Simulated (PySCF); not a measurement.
The aim was a calculation of C$_{2}$H$_{6}$N (SMILES [CH2]CN), doublet, geometry from GFN2-xTB with MP2/6-31G (PySCF).

PySCF was given this input:
```python
from pyscf import gto, scf, mp

mol = gto.Mole()
mol.atom = '''
    C     1.18853712   -0.42423795   -0.00475233
    C     0.11863727    0.59050040   -0.00356732
    N    -1.21229979   -0.05001142    0.00719856
    H     1.48344962   -0.89295660    0.91586697
    H     1.45611355   -0.91757714   -0.92112399
    H     0.15672993    1.21860401   -0.89696538
    H     0.16753083    1.22769330    0.88264099
    H    -1.30480657   -0.63928977    0.82914715
    H    -1.31596525   -0.64396854   -0.81003784
'''
mol.basis = '6-13g'
mol.spin = 1
mol.verbose = 4
mol.build()

mf = scf.UHF(mol)
mf.kernel()

pt = mp.MP2(mf)
pt.kernel()
print('E(MP2) = %.10f' % pt.e_tot)
mf.analyze()
```

It wrote (shortened):

```
Traceback (most recent call last):
  File "site-packages/pyscf/gto/basis/__init__.py", line 695, in load
  File "site-packages/basis_set_exchange/api.py", line 213, in get_basis
  File "site-packages/basis_set_exchange/api.py", line 84, in _get_basis_metadata
KeyError: 'Basis set 6-13g does not exist'

During handling of the above exception, another exception occurred:

Traceback (most recent call last):
  File "input.py", line 18, in <module>
  File "site-packages/pyscf/gto/mole.py", line 2563, in build
  File "site-packages/pyscf/gto/mole.py", line 458, in format_basis
  File "site-packages/pyscf/gto/mole.py", line 493, in converter
  File "site-packages/pyscf/gto/mole.py", line 486, in load
  File "site-packages/pyscf/gto/basis/__init__.py", line 698, in load
pyscf.lib.exceptions.BasisNotFoundError: 6-13g
```

Task: Find the mistake and give the fix.

Result: The basis name is misspelt as 6-13g. The program stops before any SCF cycle: `pyscf.lib.exceptions.BasisNotFoundError: 6-13g`. Mend: type 6-31G.
```diff
 '''
-mol.basis = '6-13g'
+mol.basis = '6-31g'
 mol.spin = 1
```
The mended run converges to -133.83278 Eh.
